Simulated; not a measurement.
Values are calculated unless marked as measured or tabulated.
As II, configuration [Ar] 3d9.75 4s2 4p2 4d0.25 (fractional occupations, a model configuration). Code: a radial shooting solver on a logarithmic mesh with Libxc functionals. Model: Dirac Kohn-Sham, PBE, spin-unpolarised, spherical densities, finite nucleus; open shells fill j = l - 1/2 first; Fermi nuclear charge, rms radius 4.0968 fm.

Normalised radial functions P(r) = r R(r) (large component), r in bohr:

r,3p3/2,4d3/2
0.007723,0.0217,0.0000
0.00892,0.0284,0.0001
0.0103,0.0369,0.0001
0.01199,0.0485,0.0001
0.01385,0.0626,0.0002
0.01612,0.0816,0.0003
0.01862,0.1042,0.0004
0.0215,0.1322,0.0006
0.02503,0.1687,0.0009
0.02891,0.2106,0.0013
0.03366,0.2633,0.0019
0.03887,0.3215,0.0028
0.04489,0.3871,0.0041
0.05226,0.4629,0.0059
0.06036,0.5376,0.0084
0.07026,0.6143,0.0120
0.08115,0.6774,0.0165
0.09447,0.7237,0.0229
0.1091,0.7364,0.0308
0.126,0.7063,0.0405
0.1467,0.6157,0.0531
0.1694,0.4656,0.0671
0.1972,0.2372,0.0835
0.2278,-0.0375,0.0999
0.263,-0.3504,0.1158
0.3062,-0.6904,0.1305
0.3536,-0.9843,0.1404
0.4117,-1.2235,0.1444
0.4754,-1.3520,0.1402
0.5535,-1.3684,0.1259
0.6392,-1.2770,0.1023
0.7382,-1.1050,0.0692
0.8594,-0.8735,0.0246
0.9925,-0.6446,-0.0257
1.155,-0.4270,-0.0860
1.334,-0.2632,-0.1482
1.541,-0.1468,-0.2133
1.794,-0.0701,-0.2820
2.072,-0.0305,-0.3429
2.412,-0.0108,-0.3979
2.786,-0.0034,-0.4371
3.217,-0.0009,-0.4607
3.745,-0.0002,-0.4665
4.325,0.0000,-0.4522
5.035,0.0000,-0.4154
5.815,0.0000,-0.3620
6.77,0.0000,-0.2922
7.819,0.0000,-0.2210
9.029,0.0000,-0.1531
10.51,0.0000,-0.0925
12.14,0.0000,-0.0506
14.13,0.0000,-0.0229
16.32,0.0000,-0.0092

3p3/2: eigenvalue -145.65 eV, 1 radial node at r = 0.224 bohr, <r> = 0.619 bohr, 90 % of the charge inside 0.948 bohr. 4d3/2: eigenvalue -3.835 eV, 1 radial node at r = 0.925 bohr, <r> = 4.64 bohr, 90 % of the charge inside 7.38 bohr.

Run time: the run behind this took 0.16 s (wall time) on one thread of Arm Neoverse N1. The host was shared with other jobs, which can slow a run.
